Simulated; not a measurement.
Reactions of `C=C([SiH3])NC`.

Gas-phase electronic energies from the program, PBE0-D4/def2-TZVP geometries. CCSD(T)/CBS adds triple-zeta CCSD(T) − MP2 to the extrapolated MP2 energy (def2 sets, frozen cores). This one scheme is used for every species. DFT in def2-TZVPP. For Ge outer-core shells are correlated without core-valence functions, which leaves a few kJ/mol of doubt a bond. Scalar relativity is left out up to krypton. One conformer a species, not always the lowest.

```json
{"reaction": "`C=C([SiH3])NC` + `N[BH][GeH3]` → `CN[BH][GeH3]` + `C=C(N)[SiH3]`", "B2PLYP (eV)": "0.00"}
{"reaction": "`C=C([SiH3])NC` + `NC=O` → `O=CN[SiH3]` + `C=CNC`", "B2PLYP (eV)": "-0.63"}
{"reaction": "`C=C([SiH3])NC` + `C=NCO` → `C=NCO[SiH3]` + `C=CNC`", "B2PLYP (eV)": "-1.07"}
{"reaction": "`C=C([SiH3])NC` + `O=C([SiH3])S` → `O=C([SiH3])S[SiH3]` + `C=CNC`", "B2PLYP (eV)": "-0.72"}
{"reaction": "`C=C([SiH3])NC` + H–F → `C=C(F)NC` + SiH₄", "B2PLYP (eV)": "0.40"}
{"reaction": "`C=C([SiH3])NC` + `[NH2][AlH2]` → `C=C([SiH3])[NH][AlH2]` + CH₃NH₂", "B2PLYP (eV)": "0.11"}
{"reaction": "`C=C([SiH3])NC` + `NBF` → `C=C([SiH3])NBF` + CH₃NH₂", "B2PLYP (eV)": "0.11"}
{"reaction": "`C=C([SiH3])NC` + `N[SiH2]F` → `F[SiH2]N[SiH3]` + `C=CNC`", "B2PLYP (eV)": "-0.65"}
{"reaction": "`C=C([SiH3])NC` + `NC[SiH2]F` → `C[SiH](F)CN` + `C=C(N)[SiH3]`", "B2PLYP (eV)": "-0.85"}
{"reaction": "`C=C([SiH3])NC` + `N=C(O)CO` → `OC/C(O)=N\\[SiH3]` + `C=CNC`", "B2PLYP (eV)": "-0.63"}
```

Task: Give the CCSD(T)/CBS values in the same order. (Best estimate.)

Result: the program gave: -0.01, -0.61, -0.99, -0.71, 0.60, 0.10, 0.08, -0.61, -0.87, -0.57 eV.

Largest T1 diagnostic: 0.017, for `O=C([SiH3])S`.

Wall times of runs on species here (2 to 14 atoms): PBE0-D4/def2-TZVPP single point (25 runs), 0.15 to 7 s each on 2 to 4 threads, plus one NVIDIA H100 GPU for one of the runs; CCSD(T)/def2-TZVPP single point (25 runs), 0.25 s to 17 min each on 2 to 4 threads, plus one NVIDIA H100 GPU for 2 of the runs. They ran on various AMD EPYC, Arm Neoverse and Intel Xeon processors (where recorded). Some hosts and some GPUs were shared, and the program was a development build.
